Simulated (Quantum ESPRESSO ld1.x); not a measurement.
Input file for ld1.x (Quantum ESPRESSO 7.5):

```
 &input
    zed=94.0,
    iswitch=1,
    rel=2,
    dft='PBESOL',
    config='[Rn] 5f5 6f1',
    rel_dist='average',
    verbosity='high',
    lsmall=.true.,
    prefix='ld1',
    max_out_wfc=37,
    file_charge='ld1.rho',
 /
```

Command: `OMP_NUM_THREADS=1 ld1.x < ld1.in > ld1.out`

Output (excerpt):

```
     Program LD1 v.7.5 starts

     --------------------------- All-electron run ----------------------------

     dirac relativistic calculation

     atomic number is 94.00
     dft =PBESOL   lsd =0 sic =0 latt =0  beta=0.20 tr2=1.0E-14
     Exchange-correlation= PBESOL
                           (   1   4  10   8   0   0   0)
     mesh =2145 r(mesh) = 100.35413 a.u. xmin = -8.00 dx = 0.00800
     1 Ry =  13.60569312 eV, c = 137.03599908

     n l j   nl                  e(Ry)          e(Ha)          e(eV)
     Spin orbit split results
     1 0 0.5 1S 1( 2.00)   -8973.199974588   -4486.599987294-122086.6051855
     2 0 0.5 2S 1( 2.00)   -1690.763290552    -845.381645276 -23004.0064749
     2 1 0.5 2P 1( 2.00)   -1631.083984185    -815.541992093 -22192.0281467
     2 1 1.5 2P 1( 4.00)   -1317.770845697    -658.885422848 -17929.1857330
     3 0 0.5 3S 1( 2.00)    -430.860117221    -215.430058611  -5862.1505339
     3 1 0.5 3P 1( 2.00)    -403.825421363    -201.912710681  -5494.3247583
     3 1 1.5 3P 1( 4.00)    -331.220870095    -165.610435047  -4506.4895144
     4 0 0.5 4S 1( 2.00)    -112.264169870     -56.132084935  -1527.4318440
     4 1 0.5 4P 1( 2.00)    -100.029038156     -50.014519078  -1360.9643965
     4 1 1.5 4P 1( 4.00)     -80.885765542     -40.442882771  -1100.5069040
     3 2 1.5 3D 1( 4.00)    -288.948918324    -144.474459162  -3931.3503109
     3 2 2.5 3D 1( 6.00)    -274.405081072    -137.202540536  -3733.4713245
     5 0 0.5 5S 1( 2.00)     -26.335707213     -13.167853607   -358.3155505
     5 1 0.5 5P 1( 2.00)     -21.509923554     -10.754961777   -292.6574190
     5 1 1.5 5P 1( 4.00)     -16.845800160      -8.422900080   -229.1987874
     4 2 1.5 4D 1( 4.00)     -61.566584703     -30.783292351   -837.6560581
     4 2 2.5 4D 1( 6.00)     -58.072914542     -29.036457271   -790.1222540
     6 0 0.5 6S 1( 2.00)      -5.147789913      -2.573894957    -70.0392498
     5 2 1.5 5D 1( 4.00)      -9.808008814      -4.904004407   -133.4447581
     5 2 2.5 5D 1( 6.00)      -9.113375154      -4.556687577   -123.9937857
     4 3 2.5 4F 1( 6.00)     -32.648220044     -16.324110022   -444.2016629
     4 3 3.5 4F 1( 8.00)     -31.720608077     -15.860304038   -431.5808592
     6 1 0.5 6P 1( 2.00)      -3.727328434      -1.863664217    -50.7128868
     6 1 1.5 6P 1( 4.00)      -2.944693289      -1.472346644    -40.0645932
     5 3 2.5 5F 1( 2.14)      -1.745442371      -0.872721185    -23.7479533
     5 3 3.5 5F 1( 2.86)      -1.661999660      -0.830999830    -22.6126573
     6 3 2.5 6F 1( 0.43)      -0.452899932      -0.226449966     -6.1620175
     6 3 3.5 6F 1( 0.57)      -0.450513516      -0.225256758     -6.1295486
     Averaged results
     1 0     1S 1( 2.00)   -8973.199974588   -4486.599987294-122086.6051855
     2 0     2S 1( 2.00)   -1690.763290552    -845.381645276 -23004.0064749
     2 1     2P 1( 6.00)   -1422.208558526    -711.104279263 -19350.1332042
     3 0     3S 1( 2.00)    -430.860117221    -215.430058611  -5862.1505339
     3 1     3P 1( 6.00)    -355.422387184    -177.711193592  -4835.7679291
     4 0     4S 1( 2.00)    -112.264169870     -56.132084935  -1527.4318440
     4 1     4P 1( 6.00)     -87.266856414     -43.633428207  -1187.3260682
     3 2     3D 1(10.00)    -280.222615973    -140.111307986  -3812.6229190
     5 0     5S 1( 2.00)     -26.335707213     -13.167853607   -358.3155505
     5 1     5P 1( 6.00)     -18.400507958      -9.200253979   -250.3516646
     4 2     4D 1(10.00)     -59.470382606     -29.735191303   -809.1357756
     6 0     6S 1( 2.00)      -5.147789913      -2.573894957    -70.0392498
     5 2     5D 1(10.00)      -9.391228618      -4.695614309   -127.7741746
     4 3     4F 1(14.00)     -32.118156063     -16.059078031   -436.9897751
     6 1     6P 1( 6.00)      -3.205571671      -1.602785835    -43.6140244
     5 3     5F 1( 5.00)      -1.697760822      -0.848880411    -23.0992127
     6 3     6F 1( 1.00)      -0.451536266      -0.225768133     -6.1434639

     final scf error:  6.3E-15 reached in  33 iterations

     Etot =  -59367.302465 Ry,  -29683.651233 Ha, -807733.298885 eV

     Ekin =   73771.604541 Ry,   36885.802270 Ha, 1003713.812572 eV
     Encl = -154091.137287 Ry,  -77045.568644 Ha,-2096516.726903 eV
     Eh   =   21933.206187 Ry,   10966.603093 Ha,  298416.472579 eV
     Exc  =    -980.975906 Ry,    -490.487953 Ha,  -13346.857133 eV

     normalization and overlap integrals

     s(1S/1S) =  1.000000  <r> =   0.0132  <r2> =    0.0002  r(max) =   0.0078
     LC norm =  0.86568961 + SC norm =  0.13431039 =  1.00000000
     s(2S/2S) =  1.000000  <r> =   0.0546  <r2> =    0.0036  r(max) =   0.0467
     LC norm =  0.96822519 + SC norm =  0.03177481 =  1.00000000
     s(2P/2P) =  1.000000  <r> =   0.0441  <r2> =    0.0025  r(max) =   0.0339
     LC norm =  0.96811301 + SC norm =  0.03188699 =  1.00000000
     s(2P/2P) =  1.000000  <r> =   0.0546  <r2> =    0.0036  r(max) =   0.0425
     LC norm =  0.97329608 + SC norm =  0.02670392 =  1.00000000
     s(3S/3S) =  1.000000  <r> =   0.1424  <r2> =    0.0234  r(max) =   0.1322
     LC norm =  0.98906353 + SC norm =  0.01093647 =  1.00000000
     s(3P/3P) =  1.000000  <r> =   0.1337  <r2> =    0.0210  r(max) =   0.1230
     LC norm =  0.98911367 + SC norm =  0.01088633 =  1.00000000
     s(3P/3P) =  1.000000  <r> =   0.1525  <r2> =    0.0271  r(max) =   0.1410
     LC norm =  0.99064138 + SC norm =  0.00935862 =  1.00000000
     s(4S/4S) =  1.000000  <r> =   0.3090  <r2> =    0.1079  r(max) =   0.2943
     LC norm =  0.99599796 + SC norm =  0.00400204 =  1.00000000
     s(4P/4P) =  1.000000  <r> =   0.3070  <r2> =    0.1074  r(max) =   0.2919
     LC norm =  0.99610231 + SC norm =  0.00389769 =  1.00000000
     s(4P/4P) =  1.000000  <r> =   0.3441  <r2> =    0.1345  r(max) =   0.3265
     LC norm =  0.99669216 + SC norm =  0.00330784 =  1.00000000
     s(3D/3D) =  1.000000  <r> =   0.1313  <r2> =    0.0202  r(max) =   0.1083
     LC norm =  0.99074578 + SC norm =  0.00925422 =  1.00000000
     s(3D/3D) =  1.000000  <r> =   0.1369  <r2> =    0.0219  r(max) =   0.1127
     LC norm =  0.99112199 + SC norm =  0.00887801 =  1.00000000
     s(5S/5S) =  1.000000  <r> =   0.6394  <r2> =    0.4573  r(max) =   0.6094
     LC norm =  0.99868328 + SC norm =  0.00131672 =  1.00000000
     s(5P/5P) =  1.000000  <r> =   0.6636  <r2> =    0.4946  r(max) =   0.6242
     LC norm =  0.99878148 + SC norm =  0.00121852 =  1.00000000
     s(5P/5P) =  1.000000  <r> =   0.7431  <r2> =    0.6198  r(max) =   0.6982
     LC norm =  0.99898901 + SC norm =  0.00101099 =  1.00000000
     s(4D/4D) =  1.000000  <r> =   0.3399  <r2> =    0.1331  r(max) =   0.3137
     LC norm =  0.99690242 + SC norm =  0.00309758 =  1.00000000
     s(4D/4D) =  1.000000  <r> =   0.3509  <r2> =    0.1416  r(max) =   0.3239
     LC norm =  0.99704321 + SC norm =  0.00295679 =  1.00000000
     s(6S/6S) =  1.000000  <r> =   1.4017  <r2> =    2.1922  r(max) =   1.2927
     LC norm =  0.99967588 + SC norm =  0.00032412 =  1.00000000
     s(5D/5D) =  1.000000  <r> =   0.8266  <r2> =    0.7760  r(max) =   0.7503
     LC norm =  0.99918755 + SC norm =  0.00081245 =  1.00000000
     s(5D/5D) =  1.000000  <r> =   0.8545  <r2> =    0.8293  r(max) =   0.7747
     LC norm =  0.99923320 + SC norm =  0.00076680 =  1.00000000
     s(4F/4F) =  1.000000  <r> =   0.3380  <r2> =    0.1335  r(max) =   0.2738
     LC norm =  0.99738408 + SC norm =  0.00261592 =  1.00000000
     s(4F/4F) =  1.000000  <r> =   0.3433  <r2> =    0.1376  r(max) =   0.2782
     LC norm =  0.99744173 + SC norm =  0.00255827 =  1.00000000
     s(6P/6P) =  1.000000  <r> =   1.5557  <r2> =    2.7127  r(max) =   1.4003
     LC norm =  0.99973854 + SC norm =  0.00026146 =  1.00000000
     s(6P/6P) =  1.000000  <r> =   1.7778  <r2> =    3.5408  r(max) =   1.5915
     LC norm =  0.99979950 + SC norm =  0.00020050 =  1.00000000
     s(5F/5F) =  1.000000  <r> =   1.2820  <r2> =    1.9913  r(max) =   0.9770
     LC norm =  0.99963262 + SC norm =  0.00036738 =  1.00000000
     s(5F/5F) =  1.000000  <r> =   1.3155  <r2> =    2.1011  r(max) =   0.9927
     LC norm =  0.99964891 + SC norm =  0.00035109 =  1.00000000
     s(6F/6F) =  1.000000  <r> =   5.9613  <r2> =   39.5686  r(max) =   5.4559
     LC norm =  0.99998330 + SC norm =  0.00001670 =  1.00000000
     s(6F/6F) =  1.000000  <r> =   6.0049  <r2> =   40.1238  r(max) =   5.4998
     LC norm =  0.99998314 + SC norm =  0.00001686 =  1.00000000

     LC charge = 91.20980599 + SC charge =  0.79019401 = 92.00000000

     ------------------------ End of All-electron run ------------------------
```

Run on one thread of a shared host, so times are rough (Intel(R) Xeon(R) Processor @ 2.60GHz): 1 s of CPU time, 1.1 s wall, 33 iterations on 2145 mesh points.
